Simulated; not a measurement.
`C[CH](C)[Ga]([OH])[SH]` + H–F → `[OH][Ga]([F])[SH]` + `CCC`  (ligand exchange at a Ga–C bond)

Gas-phase electronic energies from the program, PBE0-D4/def2-TZVP geometries. CCSD(T)/CBS is the MP2 limit (def2-TZVPP, def2-QZVPP) plus CCSD(T) − MP2 in def2-TZVPP, frozen cores. This one scheme is used for every species. DFT in def2-TZVPP. For Ga outer-core shells are correlated without core-valence functions, which leaves a few kJ/mol of doubt a bond. Scalar relativity is left out up to krypton. Each species was taken in one conformer, which may not be the lowest.

```csv
level,ΔE (kJ/mol)
r2SCAN,-112.2
HF/def2-QZVPP,-143.9
```

Task: What does CCSD(T)/CBS give? (An estimate is asked.)

Result: Computed: -91.2 kJ/mol. The listed levels differ from it by -21.0, -52.7 kJ/mol.

Largest T1 diagnostic among the species: 0.014.

In def2-TZVPP, CCSD(T) changes the Hartree–Fock value by +40.9 kJ/mol (the triples alone add +5.1 kJ/mol) and MP2 changes it by +45.0 kJ/mol. The D4 term adds +15.9 kJ/mol with B3LYP and +9.1 kJ/mol with PBE0; it sums over pairs of atoms, weighted by their polarisabilities, and B3LYP, whose exchange is more repulsive, gets the larger term.

B3LYP here is the variant with VWN-RPA as its local correlation; programs differ in this.

CCSD(T)/CBS has its own doubt, a few kJ/mol and more with outer-core shells, so smaller differences from it don't rank the levels.

Wall-clock times of runs on species here (2 to 15 atoms): PBE0-D4/def2-TZVPP single point (4 runs), 0.15 to 9.5 s each on 2 threads, plus one NVIDIA H100 GPU for one of the runs; PBE0-D4/def2-TZVP vibrational analysis (2 runs), 1.2 s to 1.7 min each on 2 threads. The processor was AMD EPYC 7R13 (where recorded). Some hosts and some GPUs were shared with other jobs. The program was a development build.
